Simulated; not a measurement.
Cost and result for the atomization energy of C$_{2}$H$_{4}$SiTe, SMILES `C=C1[SiH2][Te]1` (8 atoms, 8 bonds).

Charge 0, multiplicity 1. Correlated methods include outer-core shells of Te, which these sets cover unevenly. Te: def2 effective core potential. The geometry is a stationary point of PBE0-D4/def2-TZVP. Program: an electronic-structure code. All runs use 2 threads of an AMD EPYC 9B14 on a shared host. Times are those of one run each, without the atoms' runs, and a repeat can differ threefold. Electronic energies, without spin–orbit coupling; frozen cores. CCSD(T)/CBS adds CCSD(T) − MP2 in def2-TZVPP to the MP2 limit, and its time is that of the two runs behind it. T1 = 0.014; the RHF reference is unstable towards UHF. With those shells the extrapolation isn't a true limit. HSE06 is the plane-wave form, built on full-range PBE exchange.

CCSD(T)/CBS is a level of theory with its own doubt, some kJ/mol a heavy atom from the limit and from the frozen cores, so smaller differences don't rank the functionals.

```json
{"level": "LDA (SPW92)/def2-TZVPP", "functions": "210", "wall time": "1.3 s", "atomization (kJ/mol)": "3232.2", "difference from CCSD(T)/CBS": "417.0", "per bond": "52.1"}
{"level": "PBE-D4/def2-TZVPP (with forces)", "functions": "210", "wall time": "2.4 s", "atomization (kJ/mol)": "2881.2", "difference from CCSD(T)/CBS": "66.0", "per bond": "8.3"}
{"level": "CAM-B3LYP-D4/def2-TZVPP", "functions": "210", "wall time": "3.3 s", "atomization (kJ/mol)": "2787.3", "difference from CCSD(T)/CBS": "-27.9", "per bond": "-3.5"}
{"level": "HSE06-D4/def2-TZVPP", "functions": "210", "wall time": "3.5 s", "atomization (kJ/mol)": "2823.6", "difference from CCSD(T)/CBS": "8.4", "per bond": "1.0"}
{"level": "PBE0-D4/def2-TZVPP", "functions": "210", "wall time": "3.8 s", "atomization (kJ/mol)": "2821.2", "difference from CCSD(T)/CBS": "6.0", "per bond": "0.8"}
{"level": "BHLYP-D4/def2-TZVPP", "functions": "210", "wall time": "3.9 s", "atomization (kJ/mol)": "2711.2", "difference from CCSD(T)/CBS": "-104.0", "per bond": "-13.0"}
{"level": "r2SCAN-D4/def2-TZVPP (with forces)", "functions": "210", "wall time": "4.3 s", "atomization (kJ/mol)": "2818.8", "difference from CCSD(T)/CBS": "3.6", "per bond": "0.4"}
{"level": "CCSD(T)/def2-SVP", "functions": "92", "wall time": "6.5 s", "atomization (kJ/mol)": "2610.6", "difference from CCSD(T)/CBS": "-204.6", "per bond": "-25.6"}
{"level": "B97M-V/def2-TZVPP", "functions": "210", "wall time": "8 s", "atomization (kJ/mol)": "2817.5", "difference from CCSD(T)/CBS": "2.3", "per bond": "0.3"}
{"level": "ωB97M-V/def2-TZVPP (with forces)", "functions": "210", "wall time": "11 s", "atomization (kJ/mol)": "2790.7", "difference from CCSD(T)/CBS": "-24.5", "per bond": "-3.1"}
{"level": "MP2/def2-QZVPP", "functions": "386", "wall time": "18 s", "atomization (kJ/mol)": "2831.6", "difference from CCSD(T)/CBS": "16.4", "per bond": "2.1"}
{"level": "CCSD(T)/def2-TZVPP", "functions": "210", "wall time": "100 s", "atomization (kJ/mol)": "2722.2", "difference from CCSD(T)/CBS": "-93.0", "per bond": "-11.6"}
{"level": "CCSD(T)/CBS(def2)", "functions": "–", "wall time": "2 min", "atomization (kJ/mol)": "2815.2", "difference from CCSD(T)/CBS": "0.0", "per bond": "0.0"}
```

The D4 term adds +36.1 kJ/mol with B3LYP and +18.6 kJ/mol with PBE0; it sums over pairs of atoms, weighted by their polarisabilities, and B3LYP, whose exchange is more repulsive, gets the larger term. From r2SCAN to r2SCAN0 (25 % exact exchange), in def2-TZVPP and without D4, the atomization energy moves by −52.1 kJ/mol: exact exchange takes away binding that semilocal exchange gives to molecules. In def2-TZVPP, CCSD(T) changes the Hartree–Fock value by +750.8 kJ/mol (the triples alone add +62.6 kJ/mol) and MP2 changes it by +805.4 kJ/mol; breaking electron pairs costs correlation energy, which Hartree–Fock lacks.

B3LYP here is the variant with VWN-RPA as its local correlation; programs differ in this.

Spin–orbit coupling would lower the free Te atoms strongly, and the atomization energy with them, by more than many differences here.
